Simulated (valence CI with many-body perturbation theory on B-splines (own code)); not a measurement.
**Ds77+: calculated level list**

Calculated by relativistic CI+MBPT: five valence electrons over a frozen Dirac-Fock core [Ar] 3d10, a basis of 11 s, 11 p, 10 d, 8 f, 5 g, 2 h functions for each j, with the one-electron correlation potential Σ1, the two-electron term Σ2, the three-electron term Σ3, Breit, model QED; selected CI, second order for the rest, scaled by the run's own slope (own B-spline code, finite nucleus).

The last digits are not significant, and no measured levels were compared; by estimate large intervals hold to a few tenths of a per cent, small ones and those within an open d or f shell to about a per cent. Among the levels kept, up to 2300 cm⁻¹ of a level comes from second order outside the variational space, and about a tenth of that is noise between levels of different J, which matters for small intervals.

Levels 1 to 45 of 185, with energies above the lowest level, (4s^2 4p1/2^2 4p3/2) J=3/2. "Leading %" is the weight of the configuration and term that name the level; weights of strongly mixed levels are sums over their largest components and can fall short. In the jj column 3d3/2^4 stands for four electrons in 3d with j = 3/2. Lifetimes count E1, E2, E3, M1 and M2 decay at the calculated energies, and are blank where another channel may lead or the interval is too uncertain; long ones can be off by a factor of two.

| No. | Configuration | Term | J | E (Ry) | Leading % | Lifetime | Second component | Leading jj |
| --- | --- | --- | --- | --- | --- | --- | --- | --- |
| 1 | 4s²4p³ | ²P° | 3/2 | 0.00 | 49 |  | 28 % 4s²4p³ ²D° | 4s^2 4p1/2^2 4p3/2 (100 %) |
| 2 | 4s²4p²4d | ²D | 3/2 | 21.37 | 43 | 13.4 ps | 32 % 4s²4p²4d ⁴F | 4s^2 4p1/2^2 4d3/2 (100 %) |
| 3 | 4s²4p²4d | ²D | 5/2 | 33.80 | 37 | 518 fs | 18 % 4s²4p²4d ⁴D | 4s^2 4p1/2^2 4d5/2 (100 %) |
| 4 | 4s²4p²4f | ²F° | 5/2 | 56.57 | 42 | 667 fs | 29 % 4s²4p²4f ⁴G° | 4s^2 4p1/2^2 4f5/2 (99 %) |
| 5 | 4s²4p²4f | ²F° | 7/2 | 60.58 | 38 | 1.42 ps | 17 % 4s²4p²4f ⁴F° | 4s^2 4p1/2^2 4f7/2 (100 %) |
| 6 | 4s²4p³ | ⁴S° | 3/2 | 61.84 | 55 | 191 ps | 44 % 4s²4p³ ²D° | 4s^2 4p1/2 4p3/2^2 (100 %) |
| 7 | 4s²4p³ | ²D° | 5/2 | 62.50 | 99 | 39.1 ps |  | 4s^2 4p1/2 4p3/2^2 (99 %) |
| 8 | 4s²4p³ | ²P° | 1/2 | 63.38 | 100 | 277 ps |  | 4s^2 4p1/2 4p3/2^2 (100 %) |
| 9 | 4s4p⁴ | ⁴P | 5/2 | 77.09 | 66 | 227 fs | 31 % 4s4p⁴ ²D | 4s 4p1/2^2 4p3/2^2 (97 %) |
| 10 | 4s4p⁴ | ²S | 1/2 | 79.05 | 62 | 90.3 fs | 23 % 4s4p⁴ ⁴P | 4s 4p1/2^2 4p3/2^2 (94 %) |
| 11 | 4s4p⁴ | ²P | 3/2 | 79.16 | 48 | 49.0 fs | 31 % 4s4p⁴ ²D | 4s 4p1/2^2 4p3/2^2 (90 %) |
| 12 | 4s²4p²4d | ⁴F | 5/2 | 83.02 | 46 | 17.6 ps | 44 % 4s²4p²4d ²F | 4s^2 4p1/2 4p3/2 4d3/2 (99 %) |
| 13 | 4s²4p²4d | ⁴F | 3/2 | 83.16 | 40 | 522 fs | 26 % 4s²4p²4d ⁴D | 4s^2 4p1/2 4p3/2 4d3/2 (98 %) |
| 14 | 4s²4p²4d | ⁴D | 1/2 | 83.17 | 80 | 18.2 ps | 13 % 4s²4p²4d ²P | 4s^2 4p1/2 4p3/2 4d3/2 (99 %) |
| 15 | 4s²4p²4d | ²G | 7/2 | 83.72 | 57 | 60.1 ps | 25 % 4s²4p²4d ²F | 4s^2 4p1/2 4p3/2 4d3/2 (99 %) |
| 16 | 4s²4p²4d | ²D | 5/2 | 85.66 | 38 | 26.6 fs | 24 % 4s²4p²4d ²F | 4s^2 4p1/2 4p3/2 4d3/2 (98 %) |
| 17 | 4s²4p²4d | ²D | 3/2 | 85.99 | 36 | 17.8 fs | 26 % 4s²4p²4d ²P | 4s^2 4p1/2 4p3/2 4d3/2 (91 %) |
| 18 | 4s²4p²4d | ²P | 1/2 | 86.07 | 39 | 22.8 fs | 32 % 4s²4p²4d ⁴P | 4s^2 4p1/2 4p3/2 4d3/2 (95 %) |
| 19 | 4s²4p²4d | ⁴D | 7/2 | 94.44 | 49 | 141 ps | 36 % 4s²4p²4d ⁴F | 4s^2 4p1/2 4p3/2 4d5/2 (100 %) |
| 20 | 4s²4p²4d | ²G | 9/2 | 95.18 | 65 | 701 ps | 34 % 4s²4p²4d ⁴F | 4s^2 4p1/2 4p3/2 4d5/2 (100 %) |
| 21 | 4s²4p²4d | ²P | 3/2 | 95.38 | 48 | 690 fs | 23 % 4s²4p²4d ⁴P | 4s^2 4p1/2 4p3/2 4d5/2 (99 %) |
| 22 | 4s²4p²4d | ²F | 5/2 | 95.63 | 39 | 727 fs | 26 % 4s²4p²4d ²D | 4s^2 4p1/2 4p3/2 4d5/2 (99 %) |
| 23 | 4s²4p²4d | ⁴P | 5/2 | 96.74 | 42 | 248 fs | 36 % 4s²4p²4d ²D | 4s^2 4p1/2 4p3/2 4d5/2 (98 %) |
| 24 | 4s²4p²4d | ²F | 7/2 | 97.00 | 68 | 294 fs | 18 % 4s²4p²4d ⁴F | 4s^2 4p1/2 4p3/2 4d5/2 (99 %) |
| 25 | 4s²4p²4d | ²D | 3/2 | 97.33 | 60 | 437 fs | 23 % 4s²4p²4d ²P | 4s^2 4p1/2 4p3/2 4d5/2 (99 %) |
| 26 | 4s²4p²4d | ²P | 1/2 | 97.47 | 55 | 363 fs | 38 % 4s²4p²4d ²S | 4s^2 4p1/2 4p3/2 4d5/2 (99 %) |
| 27 | 4s4p³4d | ⁴D° | 5/2 | 98.21 | 29 | 4.27 ps | 16 % 4s4p³4d ⁶D° | 4s 4p1/2^2 4p3/2 4d3/2 (98 %) |
| 28 | 4s4p³4d | ⁴D° | 3/2 | 98.27 | 30 | 1.03 ps | 19 % 4s4p³4d ⁶D° | 4s 4p1/2^2 4p3/2 4d3/2 (98 %) |
| 29 | 4s4p³4d | ⁴P° | 1/2 | 98.33 | 48 | 6.35 ps | 24 % 4s4p³4d ⁶D° | 4s 4p1/2^2 4p3/2 4d3/2 (99 %) |
| 30 | 4s4p³4d | ²F° | 7/2 | 98.93 | 27 | 4.39 ps | 22 % 4s4p³4d ⁴F° | 4s 4p1/2^2 4p3/2 4d3/2 (98 %) |
| 31 | 4s4p³4d | ²D° | 3/2 | 100.10 | 35 | 89.1 fs | 14 % 4s4p³4d ⁴D° | 4s 4p1/2^2 4p3/2 4d3/2 (93 %) |
| 32 | 4s4p³4d | ²F° | 5/2 | 100.63 | 36 | 45.3 fs | 20 % 4s4p³4d ⁴G° | 4s 4p1/2^2 4p3/2 4d3/2 (96 %) |
| 33 | 4s4p³4d | ⁴D° | 1/2 | 100.75 | 44 | 55.4 fs | 30 % 4s4p³4d ²P° | 4s 4p1/2^2 4p3/2 4d3/2 (95 %) |
| 34 | 4s²4p4d² | ⁴G° | 5/2 | 104.89 | 48 | 65.9 fs | 36 % 4s²4p4d² ²F° | 4s^2 4p1/2 4d3/2^2 (96 %) |
| 35 | 4s²4p4d² | ²P° | 1/2 | 107.31 | 48 | 27.3 fs | 34 % 4s²4p4d² ⁴D° | 4s^2 4p1/2 4d3/2^2 (95 %) |
| 36 | 4s²4p4d² | ²D° | 3/2 | 107.89 | 40 | 14.5 fs | 30 % 4s²4p4d² ⁴F° | 4s^2 4p1/2 4d3/2^2 (93 %) |
| 37 | 4s4p³4d | ⁴F° | 9/2 | 109.42 | 51 | 11.9 ps | 24 % 4s4p³4d ⁶D° | 4s 4p1/2^2 4p3/2 4d5/2 (99 %) |
| 38 | 4s4p³4d | ²D° | 5/2 | 110.68 | 30 | 225 fs | 22 % 4s4p³4d ⁴D° | 4s 4p1/2^2 4p3/2 4d5/2 (98 %) |
| 39 | 4s4p³4d | ⁴D° | 7/2 | 111.27 | 31 | 324 fs | 21 % 4s4p³4d ²F° | 4s 4p1/2^2 4p3/2 4d5/2 (96 %) |
| 40 | 4s4p³4d | ²D° | 3/2 | 111.48 | 37 | 250 fs | 17 % 4s4p³4d ⁴D° | 4s 4p1/2^2 4p3/2 4d5/2 (96 %) |
| 41 | 4s4p³4d | ⁴D° | 7/2 | 112.07 | 33 | 65.7 fs | 28 % 4s4p³4d ²F° | 4s 4p1/2^2 4p3/2 4d5/2 (93 %) |
| 42 | 4s4p³4d | ²P° | 1/2 | 112.82 | 50 | 415 fs | 29 % 4s4p³4d ⁴D° | 4s 4p1/2^2 4p3/2 4d5/2 (98 %) |
| 43 | 4s4p³4d | ²P° | 3/2 | 113.07 | 32 | 67.1 fs | 13 % 4s4p³4d ²D° | 4s 4p1/2^2 4p3/2 4d5/2 (93 %) |
| 44 | 4s4p³4d | ²D° | 5/2 | 113.39 | 35 | 68.1 fs | 22 % 4s4p³4d ²F° | 4s 4p1/2^2 4p3/2 4d5/2 (93 %) |
| 45 | 4s²4p4d² | ⁴G° | 7/2 | 116.52 | 43 | 918 fs | 13 % 4s²4p4d² ²G° | 4s^2 4p1/2 4d3/2 4d5/2 (84 %) |

The ionisation energy to 4s²4p² ³P0 of the next ion comes out as 6281.8 eV (NIST: 6280 ± 120 eV (theoretical)). All 185 levels together are meant to be complete up to 161.97 Ry.

Cost: the calculation behind this took 5.4 min (wall time) on one thread of Arm Neoverse V1. The host was shared with other jobs, which can slow a run.
